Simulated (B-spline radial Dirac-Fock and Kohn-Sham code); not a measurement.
## Electron momentum distribution of Bk⁴²⁺: Compton profiles

System: berkelium as Bk⁴²⁺ in the configuration 1s2 2s2 2p6 3s2 3p6 3d10 4s2 4p6 4d10 4f9.

The computed values come from a radial finite-basis atomic code: the impulse approximation on Dirac-Fock densities. pz is in atomic units of momentum; subshell profiles are per electron, for a selection of subshells; open shells are spread over both j values by their weights.

```tsv
pz	J total	J 2s1/2	J 2p1/2	J 2p3/2	J 4f7/2
0	2.153	0.0246	0.0117	0.0143	0.0392
0.6	2.149	0.0246	0.0117	0.0143	0.0392
0.8	2.145	0.0245	0.0117	0.0143	0.0392
1	2.140	0.0245	0.0117	0.0143	0.0392
1.2	2.134	0.0245	0.0117	0.0143	0.0392
1.4	2.128	0.0245	0.0117	0.0143	0.0392
1.6	2.119	0.0244	0.0117	0.0143	0.0392
1.8	2.110	0.0244	0.0117	0.0143	0.0392
2	2.100	0.0243	0.0117	0.0143	0.0392
2.5	2.069	0.0242	0.0117	0.0143	0.0392
3	2.030	0.0240	0.0117	0.0143	0.0392
4	1.928	0.0236	0.0117	0.0143	0.0391
5	1.795	0.0231	0.0117	0.0143	0.0387
7	1.470	0.0217	0.0117	0.0142	0.0361
10	0.9989	0.0191	0.0116	0.0140	0.0267
15	0.5399	0.0141	0.0112	0.0132	0.0104
20	0.3233	0.00935	0.0104	0.0117	0.00319
30	0.1356	0.00325	0.00792	0.00779	0.000291
40	0.06636	0.00108	0.00530	0.00440	3.34e-05
60	0.02211	0.000577	0.00201	0.00118	< 1e-6
100	0.005423	0.000371	0.000317	0.000102	< 1e-6
```

J(0) = 2.153. The 4d5/2 subshell gives the largest part, 14 %.

Mean momentum ⟨p⟩ by subshell (a.u.): 1s1/2 124, 2s1/2 43.9, 2p1/2 56.7, 2p3/2 44.0, 3s1/2 21.6, 3p1/2 25.7, 3p3/2 21.9, 3d3/2 26.3, 3d5/2 25.2, 4s1/2 12.1, 4p1/2 13.6, 4p3/2 12.2, 4d3/2 13.8, 4d5/2 13.4, 4f5/2 14.9, 4f7/2 14.7.
